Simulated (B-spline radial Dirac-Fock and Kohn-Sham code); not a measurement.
**Two-hole binding energies of Bk³⁺**

System: berkelium as Bk³⁺ in the configuration [Rn] 5f7 7p1 (not the ground configuration).

Calculated with an atomic code on a B-spline grid, using ΔSCF Dirac-Fock with Breit, self-energy and vacuum polarisation, finite nucleus, configuration average. U is the two-hole binding energy less the two single-hole energies, the effective repulsion of the holes after relaxation. Each two-hole energy is an average over J within one jj subconfiguration.

```csv
holes,E(a) (eV),E(b) (eV),E(ab) (eV),U (eV)
1s⁻¹ 3d5/2⁻¹,131594.8,4176.2,135914.8,143.7
2s⁻¹ 2p1/2⁻¹,25312.6,24416.5,50073.7,344.7
2s⁻¹ 3d3/2⁻¹,25312.6,4401.9,?,?
2p1/2⁻¹ 3p3/2⁻¹,24416.5,5031.9,29588.0,139.6
2p1/2⁻¹ 3d3/2⁻¹,24416.5,4401.9,28968.1,149.7
2p1/2⁻¹ 3d5/2⁻¹,24416.5,4176.2,28737.6,144.8
2p3/2⁻¹ 3p1/2⁻¹,19480.6,6194.3,25829.1,154.1
2p3/2⁻¹ 3d3/2⁻¹,19480.6,4401.9,24034.0,151.5
2p3/2⁻¹ 3d5/2⁻¹,19480.6,4176.2,23795.4,138.6
3p1/2⁻²,6194.3,6194.3,12505.2,116.6
4d3/2⁻¹ 4d5/2⁻¹,1006.1,949.5,1996.8,41.3
4f5/2⁻²,559.2,559.2,1160.8,42.4
5p3/2⁻²,295.9,295.9,614.0,22.2
5d3/2⁻²,179.7,179.7,380.1,20.7
```

Question: Give the missing two-hole energy and U.

Answer: E(ab) = 29864.6 eV and U = 150.1 eV.
